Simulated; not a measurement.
Dispersion coefficients C6 (hartree bohr^6) between ground-configuration atoms and ions, from the Casimir-Polder integral (3/pi) of alpha_A(iw) alpha_B(iw). All-electron calculation, scalar-relativistic Kohn-Sham, LDA (Slater exchange, VWN5 correlation), spin-polarised, spherical densities, finite nucleus; open shells are filled with parallel spins first (spin-orbit coupling, left out, can overturn this in heavy ions); Fermi nuclear charge, rms radius of each element as measured or else 0.836 A^(1/3) + 0.57 fm. Program: a radial shooting solver on a logarithmic mesh with Libxc functionals. Response by self-consistent Sternheimer equations with the Hartree and adiabatic LDA kernel, the relativistic mass of each level held fixed and spin-orbit coupling left out. For heavy and open-shell atoms this level of theory can miss by tens of per cent.

| C6 | Bk | Bk+ | Bk2+ | Bk3+ | Bk4+ | Bk5+ | Bk6+ |
|---|---|---|---|---|---|---|---|
| Bk | 1816 |  |  |  |  |  |  |
| Bk+ | 900.7 | 467.0 |  |  |  |  |  |
| Bk2+ | 312.0 | 179.7 | 86.42 |  |  |  |  |
| Bk3+ | 233.5 | 138.5 | 70.26 | 57.77 |  |  |  |
| Bk4+ | 187.9 | 113.4 | 59.32 | 49.11 | 41.94 |  |  |
| Bk5+ | 157.7 | 96.16 | 51.31 | 42.67 | 36.56 | 31.94 |  |
| Bk6+ | 135.4 | 83.16 | 45.03 | 37.58 | 32.27 | 28.25 | 25.02 |

Static polarisabilities (bohr^3): Bk ([Rn] 5f9 7s2) 123.8, Bk+ ([Rn] 5f9 7s1) 51.26, Bk2+ ([Rn] 5f9) 12.24, Bk3+ ([Rn] 5f8) 8.047, Bk4+ ([Rn] 5f7) 6.129, Bk5+ ([Rn] 5f6) 4.995, Bk6+ ([Rn] 5f5) 4.202. The combination rule 2 Ca Cb / ((alpha_b/alpha_a) Ca + (alpha_a/alpha_b) Cb) gives 42.26 for Bk5+-Bk3+, against 42.67 from the integral.

Run times: 7 timed runs behind this took 1.7 to 4.8 s of wall time each (median 1.9 s), on one thread (processor not recorded).
